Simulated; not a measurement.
C$_{3}$H$_{3}$N$_{2}$, charge -1, singlet, geometry from GFN2-xTB (a state made from the parent by changing its charge) (a gas-phase anion, which may not be bound at this level); PBE0/cc-pVDZ run with an electronic-structure code.

Input for the program:
Input:
```yaml
crystal:
  periodic: [false, false, false]
  atoms:
    - {symbol: C, position_ang: [-0.98064296, -0.44169372, 0.33910862]}
    - {symbol: C, position_ang: [-0.78671266, 0.71385808, -0.37846853]}
    - {symbol: N, position_ang: [0.54588291, 0.89431659, -0.58365786]}
    - {symbol: C, position_ang: [1.07915436, -0.16618464, 0.02403332]}
    - {symbol: N, position_ang: [0.22576324, -1.01314642, 0.60084281]}
    - {symbol: H, position_ang: [-1.90558721, -0.89219903, 0.67960034]}
    - {symbol: H, position_ang: [-1.51764997, 1.41936128, -0.75583757]}
    - {symbol: H, position_ang: [2.15092169, -0.33123172, 0.04790212]}
basis:
  gaussian:
    orbitals: cc-pVDZ
hamiltonian:
  xc: pbe0
total_charge: -1
```

Output, abridged:

```
Functional definition: PBE0
1137 factors; their error is unknown
mean field evaluation 1: about -6131.8767 eV, gradient 2.3e1 eV
mean field evaluation 2: about -6132.0167 eV, gradient 2.3e1 eV
mean field evaluation 4: about -6133.2251 eV, gradient 1.3e0 eV
mean field evaluation 8: about -6133.2268 eV, gradient 3.2e-1 eV
mean field evaluation 16: about -6133.2270 eV, gradient 2.8e-5 eV
mean field -6133.22704008 eV, -225.3919364722 hartree, gradient 2.8e-5 eV, S^2 0.000000; 0 other end points of the search recorded, 0 dependent functions left out
reference -6133.22705820 eV, -225.3919371381 hartree; 18, 18 occupied and 67, 67 virtual orbitals, 1137 factors
Total energy: -6133.22705820 eV, -225.3919371381 hartree
```
